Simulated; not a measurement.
```yaml
crystal:
  periodic: [false, false, false]
  atoms:
    - {symbol: Na, position_ang: [-0.686214, 0.795301, 1.563072]}
    - {symbol: Na, position_ang: [-0.294499, -1.859112, 0.060426]}
    - {symbol: Na, position_ang: [1.848789, 0.339314, 0.182540]}
    - {symbol: Na, position_ang: [1.848789, 0.339314, -0.117460]}
    - {symbol: H, position_ang: [0.904755, -0.754971, 1.569500]}
    - {symbol: H, position_ang: [-1.926753, -0.353574, 0.122313]}
    - {symbol: H, position_ang: [0.306878, 1.937499, -0.062865]}
    - {symbol: H, position_ang: [0.715095, -0.828935, -1.628943]}
basis:
  gaussian: {orbitals: pcseg-2, final_grid: {core_spheres: 8, valence_spheres: 7, degree: 23}}
hamiltonian: {xc: {name: PBE0}, dispersion: d3bj}
scf: {omitted_lower_state_checks: [starts]}
output: {forces: true}
```

```sh
$ dft run in.yaml --threads 2 --pin off --events-out ev --progress --plain --max-ram 4352MiB
```

Shortened log:

```
Functional definition: PBE0
1056 factors; their error is unknown
mean field evaluation 1: about -16277.7111 eV, gradient 8.0e1 eV
mean field evaluation 2: about -16253.7935 eV, gradient 7.1e1 eV
mean field evaluation 4: about -16289.9412 eV, gradient 8.0e0 eV
mean field evaluation 8: about -16290.3774 eV, gradient 5.5e-2 eV
mean field evaluation 16: about -16290.7677 eV, gradient 6.4e-4 eV
a density is far from that of the atoms, so the factors are made again for it
1002 factors; integrals over basis functions are off by at most 1.2e-3 eV
mean field -16290.77453468 eV, -598.6749218659 hartree, gradient 2.3e-5 eV, S^2 0.000000; 0 other end points of the search recorded, 0 dependent functions left out
reference -16290.77459936 eV, -598.6749242429 hartree; 24, 24 occupied and 108, 108 virtual orbitals, 1002 factors
Total energy: -16290.96944182 eV, -598.6820845713 hartree
Atom 0 at    -0.686214     0.795301     1.563072 Å, force    -0.049435    -0.408879    -1.155744 eV/Å
Atom 1 at    -0.294499    -1.859112     0.060426 Å, force     2.283616     2.851933    -0.418555 eV/Å
Atom 2 at     1.848789     0.339314     0.182540 Å, force    -7.983048    -5.174520 10961.998545 eV/Å
Atom 3 at     1.848789     0.339314    -0.117460 Å, force    -5.033965     3.199974 -10961.532128 eV/Å
Atom 4 at     0.904755    -0.754971     1.569500 Å, force     2.832590     3.443333    -1.988054 eV/Å
Atom 5 at    -1.926753    -0.353574     0.122313 Å, force     0.390535    -0.216640     0.530406 eV/Å
Atom 6 at     0.306878     1.937499    -0.062865 Å, force     5.840642    -5.468749     0.665632 eV/Å
Atom 7 at     0.715095    -0.828935    -1.628943 Å, force     1.719065     1.773549     1.899897 eV/Å
Dipole moment:    -0.309578    -0.332867     0.866829 e Å
Checks for a lower state left out: starts
```

Q: What is wrong with this run?

A: One atom was put on top of another. The run converged. The result belongs to that input, not to the species as meant.

Time and hardware: the calculation behind this (8 atoms in its input) took 3.9 s of wall time on 2 threads of Intel Xeon 6975P-C. The host was shared, so the time is rough. The program was a development build.
